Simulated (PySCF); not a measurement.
Positional isomers: styrene silyl+vinyl. Isolated molecules, 0 K electronic values unless said otherwise. One relaxed conformer stands for each flexible species; it need not be the lowest. Strings in code marks are SMILES.

Computed with B3LYP-D3(BJ)/def2-TZVP // B3LYP-D3(BJ)/def2-SVP (PySCF). All candidates: neutral, multiplicity 1. B3LYP has the VWN-RPA correlation part, as in Gaussian. Excitations are Tamm–Dancoff values on a coarser integration grid. The basis has no diffuse functions, so Rydberg states are missing or too high.

| Property | Result |
|---|---|
| brightest of the four lowest singlets (TDA) | 5.27 eV |
| S1 excitation (TDA) | 4.49 eV |
| LUMO | -1.51 eV |

Question: Identify which member has these values.
(A) `C=C/C=C(\[SiH3])c1ccccc1` (C–C–C–C torsion -178°, Si–C–C–C torsion -142°)
(B) `C=C/C=C(/[SiH3])c1ccccc1` (C–C–C–C torsion -180°, Si–C–C–C torsion -89°)
(C) `C=C/C=C/c1cccc([SiH3])c1` (C–C–C–C torsion -180°, C–C–C–C torsion 1°)
(D) `C=C/C=C/c1ccc([SiH3])cc1` (C–C–C–C torsion 180°, C–C–C–C torsion -2°)

Answer: B, `C=C/C=C(/[SiH3])c1ccccc1` (C–C–C–C torsion -180°, Si–C–C–C torsion -89°). The others give `C=C/C=C/c1cccc([SiH3])c1` (C–C–C–C torsion -180°, C–C–C–C torsion 1°): 4.52 eV, 4.27 eV, -1.85 eV; `C=C/C=C(\[SiH3])c1ccccc1` (C–C–C–C torsion -178°, Si–C–C–C torsion -142°): 4.46 eV, 4.46 eV, -1.79 eV; `C=C/C=C/c1ccc([SiH3])cc1` (C–C–C–C torsion 180°, C–C–C–C torsion -2°): 4.33 eV, 4.33 eV, -1.94 eV
